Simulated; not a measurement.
Reaction: BNH3 (SMILES [BH]N, doublet) → BNH3 (SMILES [NH]B, doublet)
Each species at its own B3LYP-D3(BJ)/def2-TZVP minimum.

Wanted: isomerisation energy (enthalpy at 298 K, B3LYP-D3(BJ) rigid-rotor harmonic-oscillator terms), in kcal/mol. Radicals and triplets start from unrestricted determinants; spin-orbit coupling is neglected. CBS(X,Y): correlation extrapolated as X^-3, Hartree-Fock from the larger set. A bracket is a step between two methods taken in the basis named. Functionals run without relativity, which enters their misses. Double hybrids freeze cores in their MP2 part. 'core' is core correlation in cc-pwCVTZ, 'X2C' scalar relativity in cc-pVTZ-DK, both at CCSD(T).

CCSD(T)/CBS(cc-pVTZ,cc-pVQZ) + [CCSDT(Q) - CCSD(T)]/cc-pVTZ + [CCSDTQ - CCSDT(Q)]/cc-pVDZ + core + X2C gives 7.2 kcal/mol.

What does PBE/def2-TZVPD give here, and how do the other levels compare?

PBE gives 4.5 kcal/mol, 2.7 kcal/mol below it. Differences of the others: r2SCAN/def2-TZVPD -2.2; B3LYP/def2-TZVPD -3.5; PBE0/def2-TZVPD -0.7; wB97M-V/def2-TZVPD -2.3; B2PLYP/def2-TZVPD -1.2; CCSD(T)/CBS(cc-pVTZ,cc-pVQZ) + core + X2C 0.4 kcal/mol. Nearer than PBE: r2SCAN/def2-TZVPD, PBE0/def2-TZVPD, wB97M-V/def2-TZVPD, B2PLYP/def2-TZVPD, CCSD(T)/CBS(cc-pVTZ,cc-pVQZ) + core + X2C.
